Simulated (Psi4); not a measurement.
C2H3S (SMILES [CH]1CS1), doublet, geometry from GFN2-xTB, atoms displaced at random by about 0.02 Å a coordinate. Base run: HF/6-31G in Psi4.

Input for Psi4:
```
memory 2 GB

molecule {
0 2
  C     0.06228340   -0.72891127   -0.80694220
  S    -0.03970300   -0.11584098    0.80128360
  C    -0.03980570    0.72795433   -0.82718869
  H     0.81632650   -1.35292655   -1.13544237
  H     0.81080519    1.38351849   -1.05952806
  H    -1.00592223    1.16565788   -1.04532206
}

set basis 6-31g
set reference uhf

optimize('scf')
print_variables()
```

Each row names what was changed in the base input (with any setting that the change needs).

```json
[
 {"change": "base", "ΔE vs base (kcal/mol)": "0.000", "optimiser steps": "7"},
 {"change": "opt_coordinates = both", "ΔE vs base (kcal/mol)": "0.000", "optimiser steps": "7"},
 {"change": "intrafrag_hess = fischer", "ΔE vs base (kcal/mol)": "0.000", "optimiser steps": "8"},
 {"change": "g_convergence = nwchem_loose", "ΔE vs base (kcal/mol)": "0.002", "optimiser steps": "5"},
 {"change": "intrafrag_hess = simple", "ΔE vs base (kcal/mol)": "0.000", "optimiser steps": "10"},
 {"change": "g_convergence = gau_tight", "ΔE vs base (kcal/mol)": "0.000", "optimiser steps": "9"},
 {"change": "intrafrag_step_limit = 0.05", "ΔE vs base (kcal/mol)": "0.000", "optimiser steps": "8"}
]
```

Open shells are given as the SCF converged; they aren't shown to be the lowest states, and a large step between rows can be another state.
